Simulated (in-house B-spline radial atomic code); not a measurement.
How numerical settings move a run on neutral berkelium, [Rn] 5f9 7s2. Computed with an all-electron radial atomic-structure program (B-spline basis): Dirac-Kohn-Sham PBE0, spherical fractional occupations, Fermi nucleus of rms radius 5.81532 fm.

Command:
```bash
python run_scf.py task.json out
```
Settings of the sound reference run:
```
Z                97
electrons        97
configuration    [Rn] 5f9 7s2
hamiltonian      dirac
method           pbe0
spin_polarised   False
nucleus          fermi
rms_radius       5.815319
mass_number      247
atomic_mass      247.0703
speed_of_light   137.036
knot_spacing     0.22
spline_order     8
gauss_points     12
box_radius       50
max_iterations   70
damping          0.5
damped_steps     3
diis_vectors     10
tolerance        1e-08
start            Thomas-Fermi
```

Time taken, with all properties: 1.9 s on 1 thread of Intel(R) Xeon(R) 6975P-C, with other jobs on the host.

It converges in 13 iterations to -32196.415049 hartree, with 5f7/2 at -3.36491 eV. The other runs change the listed settings, some to values that make no sense; their results aren't properties of the atom or ion. Radii are in bohr (the nuclear one in fm), a minus after a letter asks for a j subshell, and «unchanged» means within 1e-8 hartree. The run stops when the residual is below 10 × tolerance × max(1, Z/10), or a noise floor if that is larger, and the energy moves by less than 1e-8 × √|E| hartree; so very loose and very tight tolerances often act alike.

| changed settings | outcome |
| --- | --- |
| max_iterations = 12 | not converged after 12 iterations, last residual 5.0e-06, last energy +6.00e-09 hartree from the reference |
| max_iterations = 3 | not converged after 3 iterations, last residual 1.6e-01, last energy +1.16e+00 hartree from the reference |
| damped_steps = 1 | converged in 14 iterations, energy unchanged, 5f7/2 level -1.0e-04 eV |
| method = hf, spin_polarised = True | stopped with error: spin polarisation is not served with the Dirac Hamiltonian |
| max_iterations = 8 | not converged after 8 iterations, last residual 2.6e-02, last energy +5.03e-02 hartree from the reference |
| knot_spacing = 0.1 | converged in 13 iterations, energy -6.32e-06 hartree from the reference, 5f7/2 level -2.5e-06 eV |
| knot_spacing = 0.15 | converged in 13 iterations, energy -6.68e-06 hartree from the reference, 5f7/2 level -2.3e-06 eV |
| damped_steps = 8 | converged in 15 iterations, energy unchanged, 5f7/2 level -2.3e-04 eV |
| spline_order = 5, box_radius = 7.5, max_iterations = 2, damping = 0.2 | not converged after 2 iterations, last residual 1.9e-01, last energy +2.88e-01 hartree from the reference |
| damped_steps = 0 | converged in 12 iterations, energy unchanged, 5f7/2 level -8.9e-05 eV |
| knot_spacing = 2 | converged in 9 iterations, energy +9.43e+03 hartree from the reference, 5f7/2 level -2.7e+02 eV (the program warns: 5f7/2 reaches the box edge; 2s1/2 reaches the box edge) |
| damped_steps = 30 | converged in 24 iterations, energy unchanged, 5f7/2 level -1.0e-04 eV |
| knot_spacing = 0.55 | converged in 14 iterations, energy +6.01e+00 hartree from the reference, 5f7/2 level -2.9e-01 eV |
| max_iterations = 75, damped_steps = 30, diis_vectors = 2, tolerance = 0.001, start = bare nucleus | converged in 17 iterations, energy +4.49e-07 hartree from the reference, 5f7/2 level +3.4e-03 eV |
| max_iterations = 5 | not converged after 5 iterations, last residual 2.4e-01, last energy +9.45e+00 hartree from the reference |
| electrons = 105, configuration = [Rn] 5f9 7s2 9s2 9p6, max_iterations = 75 | converged in 34 iterations to -32195.4904 hartree, a different physical problem (warning: 5f7/2 has a positive eigenvalue: unbound, held by the box) |
| knot_spacing = 1.4 | converged in 10 iterations, energy +2.13e+03 hartree from the reference, 5f7/2 level -1.3e+02 eV (the program warns: 5f7/2 reaches the box edge; 4p1/2 reaches the box edge) |

Question: What happens with knot_spacing = 0.4?

Answer: Converged in 14 iterations, energy +4.72e-02 hartree from the reference, 5f7/2 level -3.8e-03 eV.

Question: What happens with knot_spacing = 0.75?

Answer: Converged in 14 iterations, energy +3.90e+01 hartree from the reference, 5f7/2 level -1.3e+00 eV.

Question: What happens with gauss_points = 16, box_radius = 25, max_iterations = 50?

Answer: Converged in 11 iterations, energy unchanged, 5f7/2 level -9.7e-05 eV.

Question: What happens with knot_spacing = 1?

Answer: Converged in 10 iterations, energy +8.66e+02 hartree from the reference, 5f7/2 level -1.0e+02 eV (the program warns: 5f7/2 reaches the box edge; 5s1/2 reaches the box edge).
